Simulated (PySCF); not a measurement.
Predicted microwave data (PBE0/pcSseg-1 in PySCF (dipole) on a GFN2-xTB geometry, gas phase) for one isomer of C2H12OSSi4:

```
Rotational constants : A = 1131, B = 537.4, C = 480.6 MHz
Dipole components    : |μa| = 1.70 D, |μb| = 0.84 D, |μc| = 1.66 D
Inertial defect      : -335.89 u·Å²
κ                    : -0.83
```

Problem. Which structure is it? (One computed conformer of each.)
A. `[CH3:1][C:2](=[O:3])[SiH2:4][Si@H:5]([SiH3:6])[S:7][SiH3:8]` with C1–C2–Si4–Si5 -162°, C2–Si4–Si5–Si6 -37°, Si4–Si5–S7–Si8 74°
B. `[CH3:1][O:2][SiH2:3][Si@@:4]1([SiH3:5])[SiH2:6][CH2:7][S:8]1` with C1–O2–Si3–Si4 180°, O2–Si3–Si4–Si5 -46°, Si3–Si4–Si6–C7 113°, Si4–Si6–C7–S8 -7°, Si6–C7–S8–Si4 8°, Si3–Si4–S8–C7 -124°
C. `[SiH3:1]/[CH:2]=[C:3](/[SiH3:4])[O:5][SiH2:6][S:7][SiH3:8]` with C2–C3–O5–Si6 150°, C3–O5–Si6–S7 -58°, O5–Si6–S7–Si8 -169°

Solution. B. It is CO[SiH2][Si@@]1([SiH3])[SiH2]CS1, an asymmetric top, point group C1. The candidates at the same level (rigid rotor, commonest isotopes):

```
                           SMILES  A (MHz)  B (MHz)  C (MHz)  μa (D)  μb (D)  μc (D)  Δ (u·Å²)  point group           rotor
 CO[SiH2][Si@@]1([SiH3])[SiH2]CS1     1131    537.4    480.6    1.70    0.84    1.66   -335.89           C1  asymmetric top
CC(=O)[SiH2][Si@H]([SiH3])S[SiH3]     1274    487.4    415.9    2.12    1.82    1.16   -218.21           C1  asymmetric top
[SiH3]/C=C(/[SiH3])O[SiH2]S[SiH3]     1214    435.6    358.0    1.31    1.02    0.87   -164.61           C1  asymmetric top
```

`[SiH3]/C=C(/[SiH3])O[SiH2]S[SiH3]` has C 26 % too low; `CC(=O)[SiH2][Si@H]([SiH3])S[SiH3]` has C 13 % too low. No structure here is proved a minimum.

Time and hardware: 3 timed runs behind this (PBE0/pcSseg-1 NMR shielding; inputs of 20 atoms) took 75 s to 2.1 min of wall time each, on one thread of Arm Neoverse N1 or Arm Neoverse V1. The hosts were shared, so the times are rough.
